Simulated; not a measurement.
Reaction (formal exchange of groups at the In–C bond): `Cl[CH](Cl)[InH2]` + `CCC=O` → `O=[CH][InH2]` + `CCC(Cl)Cl`

Gas-phase electronic energies from the program, PBE0-D4/def2-TZVP geometries. CBS: MP2 limit from def2 TZ/QZ plus the TZ coupled-cluster correction, frozen cores. DFT in def2-TZVPP. Elements past krypton have def2 core potentials. For In outer-core shells are correlated without core-valence functions, which leaves a few kJ/mol of doubt a bond. Each species was taken in one conformer, which may not be the lowest.

```tsv
level	ΔE (kJ/mol)	difference from CCSD(T)/CBS
LDA (SPW92)	21.6	-7.4
BLYP-D4	19.6	-9.4
r2SCANh-D4	26.1	-2.9
ωB97X-V	24.7	-4.3
PBE0	27.2	-1.8
BHLYP	28.2	-0.8
HF/def2-SVP	29.6	0.6
HF/def2-TZVPP	31.0	2.0
MP2/def2-QZVPP	30.1	1.1
HF/CBS(def2)	31.6	2.6
CCSD(T)/CBS	29.0	0
```

Largest T1 diagnostic among the species: 0.017.

Leaving LDA and LC-ωPBE aside and taking each functional with its dispersion term where it has one, the values, not all of them listed here, spread over 9.6 kJ/mol, from revPBE-D4 to PBE-QIDH. LDA lies −3.0 kJ/mol from PBE without D4. The D4 term adds −3.1 kJ/mol with B3LYP and −1.7 kJ/mol with PBE0; it sums over pairs of atoms, weighted by their polarisabilities, and B3LYP, whose exchange is more repulsive, gets the larger term.

B3LYP here is the variant with VWN-RPA as its local correlation; programs differ in this.

CCSD(T)/CBS has its own doubt, a few kJ/mol and more with outer-core shells, so smaller differences from it don't rank the levels.

Wall-clock times of runs on species here (6 to 11 atoms): revPBE-D4/def2-TZVPP single point (4 runs), 0.95 to 3.1 s each; PBE0-D4/def2-TZVPP single point (4 runs), 1.1 to 4.6 s each; wB97X-V/def2-TZVPP single point (4 runs), 3.3 to 13 s each; PBE0-D4/def2-TZVP vibrational analysis (4 runs), 49 s to 2.9 min each. They ran on 2 to 4 threads of Arm Neoverse V1 or Arm Neoverse V2. The hosts were shared, and the program was a development build.
